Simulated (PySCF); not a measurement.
**NMR parameters of [WS4]2-**

[WS4]2-, [S4W]2-, point group Td.

Geometry:
```tsv
atom	x (Å)	y (Å)	z (Å)
W1	-0.003	0.000	0.002
S2	0.001	-0.023	2.220
S3	2.086	0.010	-0.735
S4	-1.047	1.817	-0.724
S5	-1.038	-1.805	-0.763
```

Total charge -2.

GIAO calculations in PySCF 2.14.0 with density-fitted response routines on the PBE0-D3(BJ)/def2-SVP structure: isolated species, scalar relativity only through the core potential, equivalent atoms averaged; basis pcSseg-1 (def2-TZVP on W).

(1) Give the isotropic shieldings (ppm) with KT2, PBE0.

(2) And the chemical shifts, against references computed in the same way?

(3) Which part of the shielding of S2/S3/S4/S5 depends on the functional?

Answers

(1) 
| atoms | environment | KT2 | PBE0 |
| --- | --- | --- | --- |
| S2/S3/S4/S5 | sulfur bonded to W | 35 | -25 |
| HOMO–LUMO gap (eV) | – | 2.78 | 4.47 |

(2) 
| atoms | nucleus, reference | KT2 | PBE0 |
| --- | --- | --- | --- |
| S2/S3/S4/S5 | ³³S, CS2 | 484 | 520 |

(3) Diamagnetic: KT2 1063, PBE0 1061 ppm; paramagnetic: KT2 -1028, PBE0 -1086 ppm. The diamagnetic part, set mainly by inner electrons, hardly moves; the paramagnetic part goes with low-lying magnetically allowed excitations and carries the spread.

The ion is multiply charged and has no counter-ions or solvent here.

W is described by an effective core potential, so it has no shielding of its own here; spin–orbit effects on the atoms bonded to it, which can be large, are absent, and the values of these neighbours are rough.

Wall-clock times with 5 atoms in the input: PBE0/pcSseg-1 W:def2-TZVP NMR shielding, 10 s; KT2/pcSseg-1 W:def2-TZVP NMR shielding, 15 s. They ran on one thread (processor not recorded). Each time covers all that its run computed.
